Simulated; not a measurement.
The numbers below are computed, except where a source is named.
Rh, 45 electrons, occupied as [Kr] 4d8 5s1. Code: a radial shooting solver on a logarithmic mesh with Libxc functionals. Model: Dirac Kohn-Sham, BLYP, spin-unpolarised, spherical densities, finite nucleus; open shells fill j = l - 1/2 first; Fermi nuclear charge, rms radius 4.4945 fm.

Unscreened Slater integrals over Kohn-Sham orbitals (cm^-1). Large and small components are both included.

F0(5s1/2,5s1/2): 60100
F0(5s1/2,4d5/2): 74135
G2(5s1/2,4d5/2): 14048
F0(5s1/2,4d3/2): 74344
G2(5s1/2,4d3/2): 13564
F0(5s1/2,4p3/2): 77529
G1(5s1/2,4p3/2): 4105.9
F0(4d5/2,4d5/2): 125460
F2(4d5/2,4d5/2): 60345
F4(4d5/2,4d5/2): 38772
F0(4d5/2,4d3/2): 126520
F2(4d5/2,4d3/2): 60911
G2(4d5/2,4d3/2): 60885
G4(4d5/2,4d3/2): 39142
F0(4d5/2,4p3/2): 146880
F2(4d5/2,4p3/2): 69510
G1(4d5/2,4p3/2): 86216
G3(4d5/2,4p3/2): 52201
F0(4d3/2,4d3/2): 127600
F2(4d3/2,4d3/2): 61504
F0(4d3/2,4p3/2): 148470
F2(4d3/2,4p3/2): 70691
G1(4d3/2,4p3/2): 88015
G3(4d3/2,4p3/2): 53320
F0(4p3/2,4p3/2): 181090
F2(4p3/2,4p3/2): 94691

The calculation behind this needed 0.17 s on one thread (processor not recorded).
